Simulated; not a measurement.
Reactions of CH$_{6}$N$_{2}$Si, SMILES `NC=N[SiH3]`.

Computed with an electronic-structure code on PBE0-D4/def2-TZVP structures; ΔE is electronic, products minus reactants. CCSD(T)/CBS adds triple-zeta CCSD(T) − MP2 to the extrapolated MP2 energy (def2 sets, frozen cores). This one scheme is used for every species. Double bonds are as drawn, so ΔE can hold a change between cis and trans. Functionals use def2-TZVPP. def2 core potentials past Kr. For Sn outer-core shells are correlated without core-valence functions, which leaves a few kJ/mol of doubt a bond. One conformer a species, not always the lowest.

| reaction | CCSD(T)/CBS(def2) (kJ/mol) |
| --- | --- |
| `N/C=N/[SiH3]` + `NC1N=C1[SiH3]` → `N/C=N/[SiH2]N` + `[SiH3]C1=NC1` | ? |
| `N/C=N/[SiH3]` + `CC([SiH3])(Cl)Cl` → `[SiH3]C([SiH3])(Cl)Cl` + `C/N=C\N` | 98 |
| `N/C=N/[SiH3]` + H₂O → `O/C=N/[SiH3]` + NH₃ | 7 |
| `N/C=N/[SiH3]` + `BOC(C)C` → `BOC(C)[SiH3]` + `C/N=C\N` | 118 |
| `N/C=N/[SiH3]` + `CN(C)B[SiH3]` → `CN([SiH3])B[SiH3]` + `C/N=C\N` | 27 |
| `N/C=N/[SiH3]` + `C[B](C)[SnH3]` → `C[B]([SiH3])[SnH3]` + `C/N=C\N` | 144 |
| `N/C=N/[SiH3]` + `CC[SiH2]F` → `F[SiH2]C[SiH3]` + `C/N=C\N` | ? |

**Question.** Fill in the missing values. (Estimate.)

**Answer.** Computed: `N/C=N/[SiH3]` + `NC1N=C1[SiH3]` → `N/C=N/[SiH2]N` + `[SiH3]C1=NC1`: -105.4 kJ/mol; `N/C=N/[SiH3]` + `CC[SiH2]F` → `F[SiH2]C[SiH3]` + `C/N=C\N`: +66.4 kJ/mol.

Largest T1 diagnostic: 0.014, for `O/C=N/[SiH3]`.

Wall times of runs on species here (3 to 15 atoms): PBE0-D4/def2-TZVPP single point (18 runs), 0.2 to 5.5 s each on 2 to 4 threads; CCSD(T)/def2-TZVPP single point (18 runs), 0.3 s to 5.9 min each on 2 to 4 threads, plus one NVIDIA H100 GPU for one of the runs. They ran on various AMD EPYC, Arm Neoverse and Intel Xeon processors (where recorded). Some hosts and some GPUs were shared with other jobs. The program was a development build.
